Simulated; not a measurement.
Program: an electronic-structure code. Geometries: PBE0-D4/def2-TZVP. ΔE: electronic, gas phase. CCSD(T)/CBS adds triple-zeta CCSD(T) − MP2 to the extrapolated MP2 energy (def2 sets, frozen cores). DFT in def2-TZVPP. B3LYP here is the variant with VWN-RPA as its local correlation; programs differ in this. For Ge outer-core shells are correlated without core-valence functions, which leaves a few kJ/mol of doubt a bond. Scalar relativity is left out up to krypton. Each species was taken in one conformer, which may not be the lowest.

Reaction (germylene formation by 1,1-elimination): `C[SiH2][GeH2][PH2]` → `[GeH2]` + `C[SiH2]P`

Is it downhill or uphill in electronic energy at CCSD(T)/CBS, and by how much? (Estimate.)

The calculation gave: Uphill: ΔE = +2.00 eV.

What do these levels give: PBE0-D4, B2PLYP, PBE, r2SCAN, B3LYP, SCS-MP2/def2-TZVPP, CCSD/def2-TZVPP, CCSD(T)/def2-TZVPP, MP2/def2-QZVPP, SCS-MP2/def2-QZVPP, HF/CBS(def2), MP2/CBS(def2)? (Best estimate.)

The calculation gave: PBE0-D4 2.11, B2PLYP 1.88, PBE 1.94, r2SCAN 2.11, B3LYP 1.70, SCS-MP2/def2-TZVPP 2.02, CCSD/def2-TZVPP 1.97, CCSD(T)/def2-TZVPP 2.04, MP2/def2-QZVPP 2.17, SCS-MP2/def2-QZVPP 1.99, HF/CBS(def2) 1.59, MP2/CBS(def2) 2.16 eV.

Largest T1 diagnostic among the species: 0.012.

The D4 term adds +0.15 eV with B3LYP and +0.09 eV with PBE0; it sums over pairs of atoms, weighted by their polarisabilities, and B3LYP, whose exchange is more repulsive, gets the larger term. From PBE to PBE0 (25 % exact exchange), in def2-TZVPP and without D4, ΔE moves by +0.09 eV.

Wall times of runs on species here (3 to 13 atoms): PBE0-D4/def2-TZVPP single point (3 runs), 0.55 to 17 s each; PBE0-D4/def2-TZVP relaxation (3 runs), 2.7 s to 2.7 min each; CCSD(T)/def2-TZVPP single point (3 runs), 1.2 s to 12 min each; MP2/def2-QZVPP single point (2 runs), 21 s to 2 min each. They ran on 2 to 4 threads of AMD EPYC or Arm Neoverse V1 (where recorded). Some hosts were shared with other jobs. The program was a development build.
